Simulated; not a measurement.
`C[S][Zn][NH2]` + HCl → `C[S][Zn][Cl]` + NH₃ at 600 K and 1 bar (ligand exchange at a Zn–N bond).

Gas-phase electronic energies from the program, PBE0-D4/def2-TZVP geometries. CCSD(T)/CBS adds triple-zeta CCSD(T) − MP2 to the extrapolated MP2 energy (def2 sets, frozen cores). This one scheme is used for every species. Scalar relativity is left out up to krypton. Each species was taken in one conformer, which may not be the lowest.

| species | CCSD(T)/CBS energy (Eh) | H − E (kJ/mol) | S (J/(mol·K)) |
| --- | --- | --- | --- |
| `C[S][Zn][NH2]` | -2271.95901 | 225.1 | 437.6 |
| HCl | -460.38127 | 35.4 | 207.2 |
| `C[S][Zn][Cl]` | -2675.87800 | 154.9 | 417.6 |
| NH₃ | -56.50880 | 112.4 | 219.5 |

H − E and S are ideal-gas, rigid-rotor, harmonic terms from PBE0-D4/def2-TZVP, for one conformer and one mirror image of each species. 1 Eh = 2625.50 kJ/mol, R = 8.31446 J/(mol·K).

**Question.** By hand: ΔE, ΔH, ΔS and ΔG.

**Answer.** ΔE = (-2675.87800) + (-56.50880) − (-2271.95901) − (-460.38127) = -0.04652 Eh = -122.1 kJ/mol. Δ(H − E) = 154.9 + 112.4 − 225.1 − 35.4 = 6.8, so ΔH = -115.3 kJ/mol. ΔS = 417.6 + 219.5 − 437.6 − 207.2 = -7.7 J/(mol·K). ΔG = -115.3 − 600 × (-7.7)/1000 = -110.7 kJ/mol.

**Question.** By hand: the equilibrium constant, and the temperature at which ΔG would vanish if ΔH and ΔS stayed fixed.

**Answer.** log₁₀ K = −ΔG/(RT ln 10) = 9.6. ΔG = 0 at ΔH/ΔS = 14974 K, far beyond where these terms or the molecules hold.

The number of gas molecules stays the same, so ΔS is small and ΔH decides. A doubt of 5 kJ/mol in ΔE shifts log₁₀ K by 0.4 here. Other conformers and mirror images would add mixing entropy, several J/(mol·K) or more a flexible species. These are equilibria of isolated gas molecules and say nothing of rates. Largest T1 diagnostic: 0.014 (customary marks: 0.02 for closed shells, 0.045 for open ones).

Wall-clock times of runs on species here (2 to 9 atoms): PBE0-D4/def2-TZVP relaxation (4 runs), 0.65 to 47 s each; PBE0-D4/def2-TZVP vibrational analysis (4 runs), 1.5 s to 2 min each. They ran on 2 to 4 threads of various AMD EPYC, Arm Neoverse and Intel Xeon processors (where recorded). Some hosts were shared, and the program was a development build.
